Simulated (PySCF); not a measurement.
Isomers of C2H9FSSi2, mass 139.995 u with the commonest isotopes. Computed with wB97X-D/def2-SVPD in PySCF (dipole) on a GFN2-xTB geometry, gas phase. One conformer each, none proved a minimum here; rigid rotors.

**Question.** Order these by out-of-plane moment Σ m c² = (Ia + Ib − Ic)/2, smallest first.
A. `[CH3:1][S:2][SiH2:3][C@H:4]([F:5])[SiH3:6]` with C1–S2–Si3–C4 63°, S2–Si3–C4–F5 -67°
B. `[CH3:1][SiH2:2][C@H:3]([F:4])[SiH2:5][SH:6]` with C1–Si2–C3–F4 -171°, Si2–C3–Si5–S6 -70°, C3–Si5–S6–H -49°
C. `[CH3:1][C@H:2]([F:3])[SiH2:4][S:5][SiH3:6]` with C1–C2–Si4–S5 54°, C2–Si4–S5–Si6 52°
D. `[CH3:1][Si@@H:2]([F:3])[S:4][CH2:5][SiH3:6]` with C1–Si2–S4–C5 -153°, Si2–S4–C5–Si6 -81°
E. `[CH3:1][SiH2:2][Si@@H:3]([F:4])[S:5][CH3:6]` with C1–Si2–Si3–F4 61°, Si2–Si3–S5–C6 -165°
F. `[CH3:1][S:2][Si@H:3]([F:4])[CH2:5][SiH3:6]` with C1–S2–Si3–F4 -49°, S2–Si3–C5–Si6 -179°
G. `[CH3:1][Si@@H:2]([CH2:3][F:4])[S:5][SiH3:6]` with C1–Si2–C3–F4 -172°, C1–Si2–S5–Si6 -166°

**Answer.** F (18.58 u·Å²), G (19.14 u·Å²), E (19.80 u·Å²), A (20.72 u·Å²), B (22.88 u·Å²), D (44.39 u·Å²), C (62.80 u·Å²).

**Question.** Order these by rotational constant A, smallest first.
A. `[CH3:1][Si@@H:2]([F:3])[S:4][CH2:5][SiH3:6]` with C1–Si2–S4–C5 -153°, Si2–S4–C5–Si6 -81°
B. `[CH3:1][SiH2:2][C@H:3]([F:4])[SiH2:5][SH:6]` with C1–Si2–C3–F4 -171°, Si2–C3–Si5–S6 -70°, C3–Si5–S6–H -49°
C. `[CH3:1][Si@@H:2]([CH2:3][F:4])[S:5][SiH3:6]` with C1–Si2–C3–F4 -172°, C1–Si2–S5–Si6 -166°
D. `[CH3:1][C@H:2]([F:3])[SiH2:4][S:5][SiH3:6]` with C1–C2–Si4–S5 54°, C2–Si4–S5–Si6 52°
E. `[CH3:1][S:2][Si@H:3]([F:4])[CH2:5][SiH3:6]` with C1–S2–Si3–F4 -49°, S2–Si3–C5–Si6 -179°
F. `[CH3:1][SiH2:2][Si@@H:3]([F:4])[S:5][CH3:6]` with C1–Si2–Si3–F4 61°, Si2–Si3–S5–C6 -165°

**Answer.** B (2016 MHz), C (2137 MHz), D (2282 MHz), A (3296 MHz), F (3857 MHz), E (4527 MHz).

**Question.** Order these by radius of gyration √(Σ m r²/M), largest first.
A. `[CH3:1][Si@@H:2]([CH2:3][F:4])[S:5][SiH3:6]` with C1–Si2–C3–F4 -172°, C1–Si2–S5–Si6 -166°
B. `[CH3:1][C@H:2]([F:3])[SiH2:4][S:5][SiH3:6]` with C1–C2–Si4–S5 54°, C2–Si4–S5–Si6 52°
C. `[CH3:1][S:2][Si@H:3]([F:4])[CH2:5][SiH3:6]` with C1–S2–Si3–F4 -49°, S2–Si3–C5–Si6 -179°
D. `[CH3:1][S:2][SiH2:3][C@H:4]([F:5])[SiH3:6]` with C1–S2–Si3–C4 63°, S2–Si3–C4–F5 -67°
E. `[CH3:1][SiH2:2][Si@@H:3]([F:4])[S:5][CH3:6]` with C1–Si2–Si3–F4 61°, Si2–Si3–S5–C6 -165°
F. `[CH3:1][Si@@H:2]([F:3])[S:4][CH2:5][SiH3:6]` with C1–Si2–S4–C5 -153°, Si2–S4–C5–Si6 -81°

**Answer.** C (2.242 Å), D (2.206 Å), E (2.177 Å), F (2.110 Å), A (2.033 Å), B (1.957 Å).

```csv
SMILES,point group,Ia (u·Å²),Ib (u·Å²),Ic (u·Å²),κ,μa (D),μb (D),μc (D)
C[C@H](F)[SiH2]S[SiH3],C1,221.45,377.55,473.40,-0.55,1.37,0.04,0.15
CS[Si@H](F)C[SiH3],C1,111.64,610.92,685.41,-0.95,0.02,0.42,0.68
C[SiH2][Si@@H](F)SC,C1,131.02,552.03,643.45,-0.92,0.88,0.32,0.92
CS[SiH2][C@H](F)[SiH3],C1,132.67,569.43,660.67,-0.92,1.06,0.03,0.11
C[Si@@H](F)SC[SiH3],C1,153.31,514.40,578.93,-0.91,0.35,0.14,0.42
C[SiH2][C@H](F)[SiH2]S,C1,250.69,394.90,599.83,-0.25,0.05,1.17,0.84
C[Si@@H](CF)S[SiH3],C1,236.50,361.24,559.45,-0.20,1.64,0.30,0.44
```

Time and hardware: 7 timed runs behind this (TDDFT wB97X-D/def2-SVPD; inputs of 15 atoms) needed 39 to 85 s of wall time each (median 68 s), on one thread of various Arm Neoverse processors. The hosts were shared with other jobs, which can slow a run.
